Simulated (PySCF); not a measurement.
## (Me2In-mu-SbH2)2: computed shieldings and shifts

(Me2In-mu-SbH2)2, C4H16In2Sb2.

Cartesian coordinates in Å; atom numbers follow the order of the lines, from 1:
```xyz
24

In   -0.7057   -0.1722    1.3706
C    -2.4536   -1.4053    1.0339
C     0.1017    0.7477    3.1566
Sb   -1.1524    2.3093   -0.4576
In    0.5920    0.0956   -1.4271
C    -0.6470   -1.1153   -2.7254
C     2.3676    1.2756   -1.8006
Sb    1.6485   -1.8823    0.7296
H    -2.5836   -1.6063   -0.0387
H    -3.3506   -0.8893    1.4066
H    -2.3516   -2.3643    1.5630
H     1.0222    1.2969    2.9144
H     0.3270   -0.0178    3.9136
H    -0.6345    1.4520    3.5702
H    -0.2073    3.0005    0.7919
H    -2.3812    1.8347    0.6473
H    -1.1309   -0.4858   -3.4866
H    -1.4253   -1.6306   -2.1454
H    -0.0277   -1.8698   -3.2323
H     3.1728    0.6275   -2.1764
H     2.1635    2.0573   -2.5473
H     2.7039    1.7508   -0.8683
H     1.8656   -2.2635   -0.9325
H     2.9288   -0.7461    0.7005
```

GIAO calculations in PySCF 2.14 on the PBE0-D3(BJ)/def2-SVP structure: isolated species, scalar relativity only through the core potential, equivalent atoms averaged; basis pcSseg-1 (def2-TZVP on In, def2-TZVP on Sb).

**Question.** Give the isotropic shieldings (ppm) with B3LYP, PBE0.

**Answer.** 
```
                                         atoms                        environment  B3LYP   PBE0
                                   C2/C3/C6/C7           carbon bonded to In, 3 H  180.8  187.2
                               H15/H16/H23/H24    hydrogen on a Sb bonded to 2 In  29.20  28.96
H9/H10/H11/H12/H13/H14/H17/H18/H19/H20/H21/H22  hydrogen on a carbon bonded to In  31.15  31.09
                            HOMO–LUMO gap (eV)                                  –   4.41   4.78
```

**Question.** And the chemical shifts, against references computed in the same way?

**Answer.** 
```json
{"atoms": "C2/C3/C6/C7", "nucleus, reference": "¹³C, TMS", "B3LYP": "-1.6", "PBE0": "-2.8"}
{"atoms": "H15/H16/H23/H24", "nucleus, reference": "¹H, TMS", "B3LYP": "2.18", "PBE0": "2.31"}
{"atoms": "H9/H10/H11/H12/H13/H14/H17/H18/H19/H20/H21/H22", "nucleus, reference": "¹H, TMS", "B3LYP": "0.23", "PBE0": "0.18"}
```

**Question.** Which part of the shielding of C2/C3/C6/C7 depends on the functional?

**Answer.** Diamagnetic: B3LYP 253, PBE0 254 ppm; paramagnetic: B3LYP -73, PBE0 -67 ppm. The diamagnetic part, set mainly by inner electrons, hardly moves; the paramagnetic part goes with low-lying magnetically allowed excitations and carries the spread.

In, Sb is described by an effective core potential, so it has no shielding of its own here; spin–orbit effects on the atoms bonded to it, which can be large, are absent, and the values of these neighbours are rough.

Time and hardware: of two timed runs behind this (inputs of 24 atoms), the shorter took 94 s of wall time and the longer 2.1 min, on 2 threads of Intel Xeon 6975P-C. The hosts were shared with other jobs.
